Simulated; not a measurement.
The numbers below are computed, except where a source is named.
Species: No3+. Configuration: [Xe] 4f14 5d10 5f13 6s1.5 6p6 7s0.5 (fractional occupations, a model configuration).

Code: a radial shooting solver on a logarithmic mesh with Libxc functionals. Model: scalar-relativistic Kohn-Sham, BLYP, spin-unpolarised, spherical densities, point nucleus.

Energy parts (eV):
part                       energy
total                  -995688.84
kinetic                1239385.66
electron-nucleus      -2580951.57
Hartree                 361453.17
exchange-correlation    -15576.09

Orbitals (lengths in bohr, moments of r in powers of bohr):
| orbital | occ. | eigenvalue (eV) | <r^4> |
|---|---|---|---|
| 1s | 2 | -150522.4 | 1.093e-07 |
| 2s | 2 | -29352.88 | 0.00001417 |
| 2p | 6 | -23291.27 | 0.00001473 |
| 3s | 2 | -7667.750 | 0.0004997 |
| 3p | 6 | -6026.283 | 0.0006588 |
| 3d | 10 | -4842.732 | 0.0005177 |
| 4s | 2 | -2088.329 | 0.009612 |
| 4p | 6 | -1555.666 | 0.01431 |
| 4d | 10 | -1104.636 | 0.01752 |
| 4f | 14 | -654.3573 | 0.01738 |
| 5s | 2 | -509.3120 | 0.1529 |
| 5p | 6 | -337.5747 | 0.2654 |
| 5d | 10 | -181.5138 | 0.5029 |
| 5f | 13 | -39.5810 | 2.853 |
| 6s | 1.5 | -97.2332 | 3.522 |
| 6p | 6 | -56.9233 | 9.299 |
| 7s | 0.5 | -26.5417 | 109.2 |

The highest occupied level is 7s at -26.542 eV. The density falls to 0.001 e/bohr^3 at r = 3.61 bohr. Summed over all electrons, <r^2> = 50.01 bohr^2, which gives a Langevin (diamagnetic) susceptibility term of -39.6 x 10^-6 cm^3/mol.

The run behind this took 0.22 s of wall time on one thread (processor not recorded).
